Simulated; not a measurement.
Born–Oppenheimer molecular dynamics of F2GeH7NO2Si (14 atoms, charge 0, multiplicity 1). It starts at the highest image of a converged band, a first-order saddle point between two minima.

Level of theory: RHF/def2-SVP.

- ensemble: NVE (velocity Verlet)
- time step: 0.5 fs
- steps asked: 200
- starting velocities drawn for: 300 K
- seed: 3341

Frames 1 fs apart, positions in Å.

Velocities at 15.0 fs (Å/ps):

```
Ge 0.17 -1.78 0.67
F -1.71 -1.26 -1.38
F 1.78 -1.50 -2.25
O -0.27 -0.73 3.19
H 8.35 20.39 -2.95
O -2.02 6.59 -0.68
H 8.84 6.32 -2.14
N 1.44 -2.67 2.67
H 9.99 1.91 1.73
Si -0.22 2.20 -1.97
H -9.33 11.26 28.42
H -6.67 12.60 -20.01
H 2.01 5.06 4.74
H -4.19 5.54 -11.31
```

```xyz
14
Properties=species:S:1:pos:R:3 time_fs=15.0 energy_less_start_eV=0.228 T=154
Ge 0.233 -0.346 -0.334
F -0.911 -1.164 1.482
F 1.317 -0.004 -1.577
O 0.080 1.131 0.512
H -0.629 1.073 1.162
O -1.123 -0.995 -1.193
H -1.653 -1.571 -0.650
N 1.183 -1.696 0.735
H 1.126 -2.611 0.340
Si 2.760 -1.205 1.500
H 3.100 -2.193 2.563
H 3.881 -1.131 0.533
H 2.430 0.130 2.020
H 0.201 -1.636 1.443
14
Properties=species:S:1:pos:R:3 time_fs=16.0 energy_less_start_eV=0.211 T=164
Ge 0.233 -0.348 -0.333
F -0.913 -1.165 1.481
F 1.319 -0.006 -1.580
O 0.080 1.130 0.515
H -0.618 1.093 1.157
O -1.125 -0.989 -1.193
H -1.644 -1.563 -0.653
N 1.185 -1.698 0.737
H 1.137 -2.612 0.339
Si 2.760 -1.203 1.498
H 3.090 -2.181 2.590
H 3.873 -1.119 0.513
H 2.433 0.135 2.025
H 0.197 -1.629 1.430
14
Properties=species:S:1:pos:R:3 time_fs=17.0 energy_less_start_eV=0.214 T=163
Ge 0.233 -0.350 -0.333
F -0.914 -1.167 1.480
F 1.322 -0.007 -1.582
O 0.079 1.130 0.519
H -0.605 1.115 1.153
O -1.127 -0.983 -1.194
H -1.639 -1.554 -0.654
N 1.187 -1.700 0.740
H 1.151 -2.616 0.334
Si 2.759 -1.201 1.496
H 3.079 -2.165 2.614
H 3.862 -1.108 0.494
H 2.437 0.139 2.031
H 0.192 -1.619 1.414
14
Properties=species:S:1:pos:R:3 time_fs=18.0 energy_less_start_eV=0.221 T=158
Ge 0.233 -0.352 -0.332
F -0.916 -1.168 1.479
F 1.324 -0.008 -1.585
O 0.079 1.129 0.522
H -0.599 1.135 1.155
O -1.128 -0.976 -1.195
H -1.638 -1.547 -0.653
N 1.188 -1.700 0.743
H 1.167 -2.623 0.326
Si 2.759 -1.199 1.494
H 3.067 -2.147 2.631
H 3.848 -1.099 0.478
H 2.444 0.142 2.038
H 0.186 -1.607 1.398
14
Properties=species:S:1:pos:R:3 time_fs=19.0 energy_less_start_eV=0.220 T=159
Ge 0.233 -0.354 -0.331
F -0.918 -1.169 1.478
F 1.327 -0.010 -1.588
O 0.080 1.129 0.524
H -0.600 1.155 1.165
O -1.129 -0.970 -1.196
H -1.642 -1.541 -0.648
N 1.190 -1.701 0.745
H 1.184 -2.628 0.316
Si 2.758 -1.197 1.492
H 3.055 -2.125 2.643
H 3.831 -1.092 0.464
H 2.452 0.143 2.043
H 0.179 -1.595 1.384
14
Properties=species:S:1:pos:R:3 time_fs=20.0 energy_less_start_eV=0.224 T=156
Ge 0.233 -0.356 -0.330
F -0.920 -1.171 1.477
F 1.330 -0.011 -1.591
O 0.081 1.129 0.527
H -0.606 1.174 1.180
O -1.129 -0.964 -1.196
H -1.650 -1.535 -0.642
N 1.192 -1.701 0.747
H 1.202 -2.627 0.308
Si 2.758 -1.195 1.491
H 3.043 -2.102 2.648
H 3.812 -1.089 0.453
H 2.462 0.143 2.048
H 0.170 -1.586 1.372
14
Properties=species:S:1:pos:R:3 time_fs=21.0 energy_less_start_eV=0.241 T=145
Ge 0.233 -0.359 -0.329
F -0.922 -1.172 1.476
F 1.333 -0.012 -1.593
O 0.083 1.129 0.529
H -0.611 1.190 1.194
O -1.130 -0.958 -1.197
H -1.660 -1.526 -0.638
N 1.194 -1.700 0.747
H 1.221 -2.620 0.301
Si 2.757 -1.193 1.490
H 3.033 -2.078 2.647
H 3.792 -1.087 0.444
H 2.473 0.142 2.052
H 0.158 -1.579 1.366
14
Properties=species:S:1:pos:R:3 time_fs=22.0 energy_less_start_eV=0.250 T=140
Ge 0.233 -0.361 -0.328
F -0.924 -1.174 1.475
F 1.336 -0.013 -1.596
O 0.084 1.129 0.531
H -0.609 1.203 1.202
O -1.131 -0.953 -1.197
H -1.669 -1.513 -0.637
N 1.196 -1.700 0.747
H 1.240 -2.607 0.295
Si 2.756 -1.191 1.488
H 3.025 -2.056 2.643
H 3.773 -1.089 0.436
H 2.484 0.142 2.055
H 0.144 -1.575 1.365
14
Properties=species:S:1:pos:R:3 time_fs=23.0 energy_less_start_eV=0.242 T=144
Ge 0.233 -0.364 -0.327
F -0.927 -1.175 1.474
F 1.340 -0.014 -1.598
O 0.085 1.129 0.534
H -0.600 1.212 1.202
O -1.131 -0.948 -1.198
H -1.677 -1.495 -0.640
N 1.198 -1.698 0.747
H 1.257 -2.592 0.290
Si 2.755 -1.188 1.487
H 3.019 -2.038 2.638
H 3.756 -1.094 0.430
H 2.497 0.142 2.056
H 0.127 -1.576 1.371
14
Properties=species:S:1:pos:R:3 time_fs=24.0 energy_less_start_eV=0.229 T=153
Ge 0.232 -0.366 -0.326
F -0.929 -1.177 1.474
F 1.343 -0.015 -1.601
O 0.086 1.130 0.537
H -0.585 1.218 1.196
O -1.132 -0.944 -1.198
H -1.687 -1.474 -0.646
N 1.200 -1.696 0.746
H 1.274 -2.578 0.283
Si 2.754 -1.186 1.486
H 3.018 -2.025 2.633
H 3.743 -1.101 0.423
H 2.509 0.144 2.057
H 0.105 -1.580 1.382
14
Properties=species:S:1:pos:R:3 time_fs=25.0 energy_less_start_eV=0.210 T=165
Ge 0.232 -0.368 -0.325
F -0.931 -1.179 1.473
F 1.346 -0.016 -1.602
O 0.087 1.130 0.539
H -0.571 1.221 1.191
O -1.133 -0.939 -1.198
H -1.699 -1.452 -0.651
N 1.202 -1.693 0.744
H 1.290 -2.568 0.273
Si 2.752 -1.183 1.486
H 3.020 -2.019 2.629
H 3.734 -1.111 0.415
H 2.522 0.148 2.056
H 0.077 -1.587 1.398
14
Properties=species:S:1:pos:R:3 time_fs=26.0 energy_less_start_eV=0.164 T=195
Ge 0.233 -0.371 -0.324
F -0.933 -1.181 1.472
F 1.349 -0.018 -1.604
O 0.088 1.130 0.541
H -0.564 1.222 1.191
O -1.133 -0.935 -1.198
H -1.716 -1.432 -0.654
N 1.204 -1.689 0.742
H 1.305 -2.563 0.260
Si 2.750 -1.180 1.484
H 3.027 -2.022 2.628
H 3.731 -1.123 0.407
H 2.534 0.155 2.055
H 0.044 -1.595 1.418
```

Of the whole run (100 fs, mean temperature of the second half 456 K): The conserved energy stayed within 0.14 meV per atom of its start (net change -0.074 meV per atom), so the integration is sound. The kinetic energy rose, since the run started high on the potential surface and went downhill. It ends in pieces (FGeH6NO2Si + FH), so much of that is their flight and rotation, not heat. A run of 0.1 ps of so small a system gives no equilibrium averages. The orbitals stay closed-shell, which can raise the energy where a bond breaks towards radicals; this wasn't checked here.

Run time: 8.2 min on 4 threads of Arm Neoverse V2 (shared host), peak memory 0.51 GiB.
